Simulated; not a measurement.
`B[SiH](C)Cl` + `C#C[SiH](F)F` → `B[SiH](C)C#C` + `F[SiH](F)Cl`  (redistribution)

Program: an electronic-structure code. Geometries: PBE0-D4/def2-TZVP. ΔE: electronic, gas phase. CCSD(T)/CBS adds triple-zeta CCSD(T) − MP2 to the extrapolated MP2 energy (def2 sets, frozen cores). Functionals use def2-TZVPP. B3LYP here is the variant with VWN-RPA as its local correlation; programs differ in this.

```
             level  ΔE (kJ/mol)  difference from CCSD(T)/CBS
            PBE-D4         -1.7                         -0.2
         r2SCAN-D4         -2.5                         -1.0
           PBE0-D4         -2.3                         -0.8
          B3LYP-D4          0.0                          1.5
           ωB97X-V         -2.3                         -0.8
           ωB97M-V         -2.0                         -0.5
            B2PLYP         -0.8                          0.7
               PBE         -1.8                         -0.3
            r2SCAN         -2.3                         -0.8
              PBE0         -2.3                         -0.8
             B3LYP         -0.3                          1.2
     HF/def2-TZVPP          0.0                          1.5
    MP2/def2-TZVPP         -2.0                         -0.5
SCS-MP2/def2-TZVPP         -1.1                          0.4
   CCSD/def2-TZVPP         -2.0                         -0.5
CCSD(T)/def2-TZVPP         -2.3                         -0.8
     HF/def2-QZVPP         -0.5                          1.0
    MP2/def2-QZVPP         -1.7                         -0.2
SCS-MP2/def2-QZVPP         -0.8                          0.7
      HF/CBS(def2)         -0.5                          1.0
     MP2/CBS(def2)         -1.2                          0.3
    CCSD/CBS(def2)         -1.2                          0.3
       CCSD(T)/CBS         -1.5                            0
```

Largest T1 diagnostic among the species: 0.013.

CCSD(T)/CBS has its own doubt, a few kJ/mol and more with outer-core shells, so smaller differences from it don't rank the levels.

Wall-clock times of runs on species here (5 to 12 atoms): PBE-D4/def2-TZVPP single point (4 runs), 2.5 to 3.5 s each; B3LYP-D4/def2-TZVPP single point (4 runs), 3.8 to 7 s each; wB97X-V/def2-TZVPP single point (4 runs), 8 to 11 s each; wB97M-V/def2-TZVPP single point (4 runs), 11 to 16 s each; PBE0-D4/def2-TZVP relaxation (4 runs), 23 to 86 s each; CCSD(T)/def2-TZVPP single point (4 runs), 21 s to 2.3 min each. They ran on 2 to 4 threads of Arm Neoverse V1 or Arm Neoverse V2 (where recorded). Some hosts were shared, and the program was a development build.
